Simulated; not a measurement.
Reactions of CH4BClS (`SCBCl`).

Program: an electronic-structure code. Geometries: PBE0-D4/def2-TZVP. ΔE: electronic, gas phase. CBS: MP2 limit from def2 TZ/QZ plus the TZ coupled-cluster correction, frozen cores. This one scheme is used for every species, atoms too. No spin–orbit coupling; open shells (•) take unrestricted orbitals. Spin–orbit coupling would lower the free atoms: a little for B, C, Cl, S. For Ge outer-core shells are correlated without core-valence functions, so the limit isn't a true one: a few kJ/mol of doubt a bond, and 10 to 20 or more in all where bonds break to atoms. Scalar relativity is left out up to krypton. One conformer a species, not always the lowest.

```
                                      reaction  CCSD(T)/CBS(def2) (kJ/mol)
`SCBCl` + `[OH][GeH3]` → `ClBC[O][GeH3]` + H₂S                          46
                    `SCBCl` + H₂ → `BCS` + HCl                          84
            `SCBCl` + `C#N` → `N#CBCl` + CH₃SH                         -33
`SCBCl` + `OC(F)(F)F` → `FC(F)(F)OBCl` + CH₃SH                           ?
           `SCBCl` → B• + C• + Cl• + 4 H• + S•                        2762
```

Question: Fill in the missing values. (Estimate.)

Answer: The calculation gave: `SCBCl` + `OC(F)(F)F` → `FC(F)(F)OBCl` + CH₃SH: -111.5 kJ/mol.

Largest T1 diagnostic: 0.014, for `N#CBCl`.

Wall-clock times of runs on species here (2 to 11 atoms): PBE0-D4/def2-TZVP relaxation (12 runs), 0.15 s to 2 min each on 2 to 4 threads, plus one NVIDIA H100 GPU for one of the runs; PBE0-D4/def2-TZVP vibrational analysis (10 runs), 0.15 s to 2.8 min each on 2 to 4 threads. They ran on various AMD EPYC, Arm Neoverse and Intel Xeon processors (where recorded). Some hosts and some GPUs were shared, and the program was a development build.
